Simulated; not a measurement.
Values are calculated unless marked as measured or tabulated.
Md2+, configuration [Rn] 5f13.

Code: a radial shooting solver on a logarithmic mesh with Libxc functionals. Model: Dirac Kohn-Sham, LDA (Slater exchange, VWN5 correlation), spin-unpolarised, spherical densities, point nucleus; open shells fill j = l - 1/2 first.

Energy parts (eV):
| part | energy |
|---|---|
| total | -975253.01 |
| kinetic | 1274621.58 |
| electron-nucleus | -2592147.23 |
| Hartree | 357371.86 |
| exchange-correlation | -15099.22 |

Orbitals (lengths in bohr, moments of r in powers of bohr; <r^-3> diverges for s and p1/2):
| orbital | occ. | eigenvalue (eV) | <r^4> | <r^-3> | <1/r> |
|---|---|---|---|---|---|
| 1s1/2 | 2 | -146151.3 | 1.163e-07 | - | 148.0 |
| 2s1/2 | 2 | -28325.66 | 0.00001499 | - | 38.24 |
| 2p1/2 | 2 | -27380.84 | 8.323e-06 | - | 38.04 |
| 2p3/2 | 4 | -21217.14 | 0.00001882 | 49840 | 25.41 |
| 3s1/2 | 2 | -7362.747 | 0.0005339 | - | 13.70 |
| 3p1/2 | 2 | -6936.043 | 0.0004452 | - | 13.56 |
| 3p3/2 | 4 | -5481.199 | 0.0008040 | 12890 | 10.20 |
| 3d3/2 | 4 | -4836.338 | 0.0004960 | 2317 | 10.11 |
| 3d5/2 | 6 | -4559.474 | 0.0005828 | 1678 | 9.507 |
| 4s1/2 | 2 | -1981.172 | 0.01037 | - | 5.867 |
| 4p1/2 | 2 | -1784.505 | 0.01033 | - | 5.743 |
| 4p3/2 | 4 | -1387.526 | 0.01742 | 3578 | 4.589 |
| 4d3/2 | 4 | -1084.673 | 0.01730 | 616.6 | 4.420 |
| 4d5/2 | 6 | -1014.774 | 0.01982 | 432.7 | 4.207 |
| 4f5/2 | 6 | -615.2386 | 0.01818 | 112.8 | 3.973 |
| 4f7/2 | 8 | -595.7004 | 0.01939 | 104.1 | 3.893 |
| 5s1/2 | 2 | -467.7751 | 0.1667 | - | 2.671 |
| 5p1/2 | 2 | -386.3102 | 0.1921 | - | 2.553 |
| 5p3/2 | 4 | -281.9654 | 0.3304 | 933.3 | 2.107 |
| 5d3/2 | 4 | -164.8479 | 0.5053 | 138.2 | 1.887 |
| 5d5/2 | 6 | -149.5340 | 0.5925 | 94.83 | 1.800 |
| 5f5/2 | 6 | -21.5346 | 4.304 | 13.17 | 1.269 |
| 5f7/2 | 7 | -19.3805 | 5.278 | 11.65 | 1.224 |
| 6s1/2 | 2 | -76.9685 | 4.149 | - | 1.101 |
| 6p1/2 | 2 | -52.8255 | 6.762 | - | 0.9734 |
| 6p3/2 | 4 | -37.0731 | 14.60 | 128.5 | 0.7782 |
| 6d3/2 | 0 | -13.7457 | 92.43 | 7.920 | 0.5004 |
| 6d5/2 | 0 | -12.9044 | 113.4 | 5.107 | 0.4715 |
| 6f5/2 | 0 | -3.8321 | 5983 | 0.09997 | 0.1621 |
| 6f7/2 | 0 | -3.8149 | 6155 | 0.1062 | 0.1613 |
| 7s1/2 | 0 | -16.0960 | 173.5 | - | 0.4023 |
| 7p1/2 | 0 | -11.4671 | 361.4 | - | 0.3359 |
| 7p3/2 | 0 | -9.5382 | 657.9 | 17.35 | 0.2886 |

The highest occupied level is 5f7/2 at -19.380 eV. The density falls to 0.001 e/bohr^3 at r = 3.49 bohr.

Run time: the calculation behind this took 0.33 s of wall time on one thread (processor not recorded).
